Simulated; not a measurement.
The gradient vanishes at this geometry of PbH4 (point group Td).

```xyz
5

Pb     0.0000     0.0000     0.0001
H      0.0000     0.0000     1.7470
H      1.6469     0.0000    -0.5823
H     -0.8235     1.4263    -0.5823
H     -0.8235    -1.4263    -0.5823
```
Charge 0, spin multiplicity 1.

Question: A frequency calculation with Hartree-Fock/def2-TZVP with def2 ECPs, restricted as run follows. What does it show?

Answer: Minimum. Harmonic wavenumbers (cm⁻¹): 679, 679, 679, 754, 754, 1954 (the lowest ones). Another start of this set ends 6.72 kcal/mol lower at this level (H2Pb + H2, closest contact Pb···H 3.01 Å; Cs). Spin–orbit coupling is left out, which matters for heavy atoms.
